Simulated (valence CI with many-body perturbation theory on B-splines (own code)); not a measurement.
## Which ion has this spectrum?

A relativistic CI+MBPT calculation for an atom or ion with 33 electrons gives these levels (eV):

```
  J  Parity       E     g
3/2     odd    0.00  1.33
3/2    even  239.20  0.78
5/2    even  333.22  1.19
3/2     odd  405.16  1.46
5/2     odd  412.79  1.19
1/2     odd  423.04  0.65
5/2    even  570.19  1.46
1/2    even  592.86  2.03
5/2     odd  593.79  0.85
3/2    even  594.74  1.18
7/2     odd  622.72  1.14
5/2    even  642.59  0.96
3/2    even  643.96  0.89
1/2    even  643.99  0.19
```

The energies are calculated, and their last digits are not significant.

Q: Which is it?
A. Bk64+
B. Cf65+
C. Fm67+
D. Pu61+

A: A. Bk64+, ground level (4s^2 4p1/2^2 4p3/2) J=3/2.

Run time: the calculation behind this took 4.3 min of wall time on one thread of Arm Neoverse V1. The host was shared with other jobs.
